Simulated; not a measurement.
Computed with an electronic-structure code on PBE0-D4/def2-TZVP structures; ΔE is electronic, products minus reactants. CBS: MP2 limit from def2 TZ/QZ plus the TZ coupled-cluster correction, frozen cores. This one scheme is used for every species. Functionals use def2-TZVPP. B3LYP here is the variant with VWN-RPA as its local correlation; programs differ in this. One conformer a species, not always the lowest.

`C#C[SiH2]S` + CH₃SH → `CS[SiH2]S` + `C#C`  (ligand exchange at the Si–C bond)

`C#C[SiH2]S`:

```xyz
8

C    -0.625    1.829    1.353
C    -0.171    0.894    0.743
Si    0.510   -0.517   -0.180
S    -0.989   -1.057   -1.601
H    -1.028    2.656    1.892
H     0.796   -1.631    0.756
H     1.770   -0.110   -0.849
H    -0.263   -2.065   -2.115
```

CH₃SH:

```xyz
6

C     0.084    0.484    0.018
S    -0.824   -1.037    0.373
H     1.087    0.458    0.441
H    -0.474    1.289    0.497
H     0.130    0.681   -1.052
H    -0.003   -1.875   -0.278
```

`CS[SiH2]S`:

```xyz
10

C    -0.355    1.615    0.481
S     1.175    0.846   -0.121
Si    0.654   -1.199    0.064
S    -1.086   -1.746   -1.052
H    -1.214    1.257   -0.087
H    -0.248    2.689    0.331
H    -0.500    1.416    1.542
H     0.279   -1.559    1.455
H     1.861   -1.937   -0.377
H    -0.567   -1.381   -2.237
```

`C#C`:

Cartesian coordinates in Å:
```
C 0.576 0.009 -0.162
C -0.576 -0.009 0.162
H 1.601 0.024 -0.449
H -1.601 -0.024 0.449
```

```
 level  ΔE (kJ/mol)
B2PLYP        -25.9
 B3LYP        -23.4
```

Question: What does CCSD(T)/CBS give? (Best estimate.)

Answer: the program gave: -31.6 kJ/mol. The listed levels differ from it by 5.7, 8.2 kJ/mol.

Largest T1 diagnostic among the species: 0.013.

At CCSD(T), def2-SVP lies +5.4 kJ/mol from the extrapolated value and def2-TZVPP +4.2 kJ/mol. In def2-TZVPP, CCSD(T) changes the Hartree–Fock value by −8.7 kJ/mol (the triples alone add −2.0 kJ/mol) and MP2 changes it by −11.4 kJ/mol.

CCSD(T)/CBS has its own doubt, a few kJ/mol and more with outer-core shells, so smaller differences from it don't rank the levels.

Wall-clock times of runs on species here (4 to 10 atoms): CCSD(T)/def2-SVP single point (4 runs), 0.2 to 3.7 s each; PBE0-D4/def2-TZVPP single point (4 runs), 0.35 to 4.4 s each; PBE0-D4/def2-TZVP relaxation (4 runs), 2.4 to 43 s each; CCSD(T)/def2-TZVPP single point (4 runs), 1.1 s to 4.8 min each; PBE0-D4/def2-TZVP vibrational analysis (4 runs), 6 s to 2.7 min each. They ran on 2 to 4 threads of various AMD EPYC, Arm Neoverse and Intel Xeon processors (where recorded). Some hosts were shared with other jobs. The program was a development build.
